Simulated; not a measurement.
Ra I, 88 electrons, occupied as [Xe] 4f14 5d10 6s1.75 6p6 7s2 6d0.25 (fractional occupations, a model configuration).

Calculated with a radial shooting solver on a logarithmic mesh with Libxc functionals: scalar-relativistic Kohn-Sham, PBEsol, spin-polarised, spherical densities, point nucleus; open shells are filled with parallel spins first (spin-orbit coupling, left out, can overturn this in heavy ions).

Energy parts (eV):
total: -679405.57
kinetic: 786045.09
electron-nucleus: -1709474.01
Hartree: 255722.33
exchange-correlation: -11698.97

Orbitals (lengths in bohr, moments of r in powers of bohr; r(max) is where P^2 peaks; r(90%) holds 90 % of the orbital's charge):
| orbital | occ. | eigenvalue (eV) | r(90%) | r(max) | <1/r> |
|---|---|---|---|---|---|
| 1s up | 1 | -104211.1 | 0.0268 | 0.008774 | 113.8 |
| 1s down | 1 | -104211.1 | 0.0268 | 0.008774 | 113.8 |
| 2s up | 1 | -19152.89 | 0.0954 | 0.05163 | 26.77 |
| 2s down | 1 | -19152.88 | 0.0954 | 0.05163 | 26.77 |
| 2p up | 3 | -16132.06 | 0.0922 | 0.04364 | 22.83 |
| 2p down | 3 | -16132.05 | 0.0922 | 0.04364 | 22.83 |
| 3s up | 1 | -4751.755 | 0.232 | 0.1459 | 9.892 |
| 3s down | 1 | -4751.745 | 0.232 | 0.1459 | 9.892 |
| 3p up | 3 | -3903.597 | 0.241 | 0.1476 | 8.771 |
| 3p down | 3 | -3903.587 | 0.241 | 0.1476 | 8.771 |
| 3d up | 5 | -3118.848 | 0.226 | 0.1204 | 8.180 |
| 3d down | 5 | -3118.838 | 0.226 | 0.1204 | 8.180 |
| 4s up | 1 | -1166.396 | 0.492 | 0.3258 | 4.297 |
| 4s down | 1 | -1166.381 | 0.492 | 0.3258 | 4.297 |
| 4p up | 3 | -889.0061 | 0.533 | 0.3464 | 3.815 |
| 4p down | 3 | -888.9899 | 0.533 | 0.3464 | 3.815 |
| 4d up | 5 | -593.4149 | 0.570 | 0.3503 | 3.443 |
| 4d down | 5 | -593.3965 | 0.570 | 0.3503 | 3.443 |
| 4f up | 7 | -273.8522 | 0.606 | 0.3079 | 3.086 |
| 4f down | 7 | -273.8328 | 0.606 | 0.3079 | 3.086 |
| 5s up | 1 | -243.7316 | 1.03 | 0.6882 | 1.894 |
| 5s down | 1 | -243.6946 | 1.03 | 0.6883 | 1.894 |
| 5p up | 3 | -160.8440 | 1.18 | 0.7651 | 1.635 |
| 5p down | 3 | -160.7990 | 1.18 | 0.7651 | 1.635 |
| 5d up | 5 | -70.4365 | 1.46 | 0.8813 | 1.323 |
| 5d down | 5 | -70.3536 | 1.46 | 0.8811 | 1.324 |
| 6s up | 1 | -36.0463 | 2.38 | 1.514 | 0.7833 |
| 6s down | 0.75 | -35.8227 | 2.38 | 1.513 | 0.7834 |
| 6p up | 3 | -17.4253 | 3.02 | 1.825 | 0.6177 |
| 6p down | 3 | -17.2118 | 3.02 | 1.826 | 0.6171 |
| 7s up | 1 | -3.5434 | 6.70 | 3.993 | 0.2709 |
| 7s down | 1 | -3.4278 | 6.75 | 4.008 | 0.2694 |
| 6d up | 0.25 | -1.6597 | 6.40 | 2.924 | 0.3233 |
| 6d down | 0 | -1.5247 | 6.51 | 2.938 | 0.3198 |

The highest occupied level is 6d up at -1.660 eV. The density falls to 0.001 e/bohr^3 at r = 5.55 bohr. Summed over all electrons, <r^2> = 110.6 bohr^2, which gives a Langevin (diamagnetic) susceptibility term of -87.6 x 10^-6 cm^3/mol.

Time and hardware: the calculation behind this needed 0.4 s of wall time on one thread (processor not recorded).
